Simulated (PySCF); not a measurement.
# Nuclear repulsion and electron count by hand

System: Li$_{2}$, charge +1, doublet, at a GFN2-xTB geometry (such geometries of metal compounds can be far from the true shape) (a state made from the parent by changing its charge; the spin is typed, not shown lowest). Level: PBE/def2-SVP (PySCF). Sums are taken with unrounded values, so a last digit can differ.

Coordinates (Å):

```
atom        x        y         z
----  -------  -------  --------
Li1   0.00000  0.00000  -1.37032
Li2   0.00000  0.00000   1.37032
```

Problem. Work out the nuclear repulsion energy and the numbers of alpha and beta electrons.

Solution. In atomic units each pair adds Z_i Z_j / r_ij, with r in bohr (1 bohr = 0.529177 Å).
| pair | r (Å) | r (bohr) | Z_i Z_j | term (Eh) |
|---|---|---|---|---|
| Li1-Li2 | 2.7406 | 5.1791 | 9 | 1.7378 |
The sum is 1.7378 Eh; PySCF gives 1.7378 Eh. The atomic numbers add up to 6, so at charge +1 there are 5 electrons; multiplicity 2 means 1 unpaired, so 3 alpha and 2 beta.
